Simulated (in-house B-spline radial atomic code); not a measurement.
Ionisation energies along the 57-electron series, configuration 1s2 2s2 2p6 3s2 3p6 3d10 4s2 4p6 4d10 4f5/2(6) 4f7/2(5), as differences of self-consistent energies. Dirac energy differences include first-order Breit, QED and recoil terms. NIST's values go from ground level to ground level; the uncertainty of those that are theory runs from under 0.1 % in few-electron ions to several per cent in heavy many-electron ones. Computed with an all-electron radial atomic-structure program (B-spline basis): Dirac-Hartree-Fock, jj configuration that fills j = l - 1/2 first, finite nuclei.

A number in brackets counts the electrons of a j subshell.

| ion | configuration after | ionisation energy (eV) | IE/(q+1)² (eV) | -ε less Coulomb ΔSCF (eV) | Breit and QED recoil part (eV) | tabulated value (eV) | tabulated kind | computed minus tabulated (eV) |
| --- | --- | --- | --- | --- | --- | --- | --- | --- |
| Pt21+ | [Kr] 4d10 4f5/2(6) 4f7/2(4) | 606.4 | 1.2528 | 3.5692 | 0.13399 | 610 | tabulated theory | -3.6 |
| Au22+ | [Kr] 4d10 4f5/2(6) 4f7/2(4) | 657.6 | 1.243 | 3.5769 | 0.13109 | 650 | tabulated theory | 7.6 |
| Hg23+ | [Kr] 4d10 4f5/2(6) 4f7/2(4) | 710.6 | 1.2336 | 3.5845 | 0.12686 | 710 | tabulated theory | 0.6 |
| Tl24+ | [Kr] 4d10 4f5/2(6) 4f7/2(4) | 765.3 | 1.2245 | 3.5919 | 0.12129 | 760 | tabulated theory | 5.3 |
| Pb25+ | [Kr] 4d10 4f5/2(6) 4f7/2(4) | 821.8 | 1.2157 | 3.5991 | 0.11435 | 810 | tabulated theory | 11.8 |
| Bi26+ | [Kr] 4d10 4f5/2(6) 4f7/2(4) | ? | ? | ? | ? | ? | tabulated theory | ? |
| Po27+ | [Kr] 4d10 4f5/2(6) 4f7/2(4) | 940.1 | 1.1992 | 3.6127 | 0.096188 | 930 | tabulated theory | 10.1 |
| At28+ | [Kr] 4d10 4f5/2(6) 4f7/2(4) | 1001.9 | 1.1913 | 3.6191 | 0.084913 | 990 | tabulated theory | 11.9 |
| Rn29+ | [Kr] 4d10 4f5/2(6) 4f7/2(4) | 1065.4 | 1.1838 | 3.6252 | 0.072105 | 1050 | tabulated theory | 15.4 |
| Fr30+ | [Kr] 4d10 4f5/2(6) 4f7/2(4) | 1130.7 | 1.1765 | 3.631 | 0.057759 | 1110 | tabulated theory | 20.7 |
| Ra31+ | [Kr] 4d10 4f5/2(6) 4f7/2(4) | 1197.6 | 1.1695 | 3.6365 | 0.041822 | 1180 | tabulated theory | 17.6 |
| Ac32+ | [Kr] 4d10 4f5/2(6) 4f7/2(4) | 1266.3 | 1.1628 | 3.6417 | 0.024274 | 1240 | tabulated theory | 26.3 |
| Th33+ | [Kr] 4d10 4f5/2(6) 4f7/2(4) | 1336.7 | 1.1563 | 3.6466 | 0.0050302 | 1310 | tabulated theory | 26.7 |
| Pa34+ | [Kr] 4d10 4f5/2(6) 4f7/2(4) | 1408.8 | 1.1501 | 3.6512 | -0.015873 | 1370 | tabulated theory | 38.8 |
| U35+ | [Kr] 4d10 4f5/2(6) 4f7/2(4) | 1482.7 | 1.144 | 3.6556 | -0.038574 | 1440 | tabulated theory | 42.7 |
| Np36+ | [Kr] 4d10 4f5/2(6) 4f7/2(4) | 1558.2 | 1.1382 | 3.6596 | -0.062984 | 1510 | tabulated theory | 48.2 |
| Pu37+ | [Kr] 4d10 4f5/2(6) 4f7/2(4) | ? | ? | ? | ? | ? | tabulated theory | ? |
| Am38+ | [Kr] 4d10 4f5/2(6) 4f7/2(4) | ? | ? | ? | ? | ? | tabulated theory | ? |
| Cm39+ | [Kr] 4d10 4f5/2(6) 4f7/2(4) | 1795.0 | 1.1219 | 3.6703 | -0.14739 | 1730 | tabulated theory | 65.0 |
| Bk40+ | [Kr] 4d10 4f5/2(6) 4f7/2(4) | 1877.4 | 1.1168 | 3.6733 | -0.17935 | 1800 | tabulated theory | 77.4 |
| Cf41+ | [Kr] 4d10 4f5/2(6) 4f7/2(4) | 1961.4 | 1.1119 | 3.6761 | -0.21329 | 1880 | tabulated theory | 81.4 |

(1) Fill in the row of Bi26+.

(2) Fill in the row of Pu37+.

(3) Fill in the row of Am38+.

Results:

(1) ionisation energy (eV): 880.1; IE/(q+1)² (eV): 1.2073; -ε less Coulomb ΔSCF (eV): 3.606; Breit and QED recoil part (eV): 0.10599; tabulated value (eV): 870; computed minus tabulated (eV): 10.1.

(2) ionisation energy (eV): 1635.5; IE/(q+1)² (eV): 1.1326; -ε less Coulomb ΔSCF (eV): 3.6635; Breit and QED recoil part (eV): -0.08929; tabulated value (eV): 1580; computed minus tabulated (eV): 55.5.

(3) ionisation energy (eV): 1714.4; IE/(q+1)² (eV): 1.1272; -ε less Coulomb ΔSCF (eV): 3.667; Breit and QED recoil part (eV): -0.11742; tabulated value (eV): 1650; computed minus tabulated (eV): 64.4.

Time and hardware: 42 timed runs behind this needed 0.55 to 3 s of wall time each (median 0.89 s), on one thread (processor not recorded).
